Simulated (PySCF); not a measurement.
Finite-field polarisability of At (astatine, neutral)

[Xe] 4f14 5d10 6s2 6p5, 2P determinant. Calculation: PySCF 2.14, in aug-cc-pV5Z-PP with ECP60MDF; scalar relativity through the core potential. Frozen: 5s2 5p6 5d10. Energy changes in a uniform field (μhartree):

```
axis  F (au)        HF       MP2      CCSD   CCSD(T)
   x  0.0024   -99.888  -102.733  -102.393  -103.074
   x  0.0048  -399.704  -411.107  -409.744  -412.475
   y  0.0022   -97.229   -99.773   -99.163   -99.927
   y  0.0044  -389.137  -399.334  -396.888  -399.950
```

By symmetry the remaining axis equals y.

Question: Derive α along x at CCSD(T) from the two fields.

Answer: With ΔE = −αF²/2 − γF⁴/24, α = −(16 ΔE(F) − ΔE(2F))/(6F²) = 35.78 bohr³.

Question: And the mean polarisability at each level?

Answer: The components xx, yy, zz at CCSD(T) are 35.78, 41.28, 41.28, the third axis being equal by symmetry to one of the two computed. Means: HF 38.34, MP2 39.37, CCSD 39.16, CCSD(T) 39.45 bohr³. Reference: 42 ± 4 bohr³ (recommended; Schwerdtfeger and Nagle, table of static dipole polarizabilities (2023 update)).

Spin-orbit coupling, absent here, splits the open shell strongly.

Run time: the PySCF run behind this took 7.8 min of wall time on 2 threads of Arm Neoverse V2. The host was shared with other jobs, which can slow a run. Work shared with other runs, such as the integrals, isn't counted.
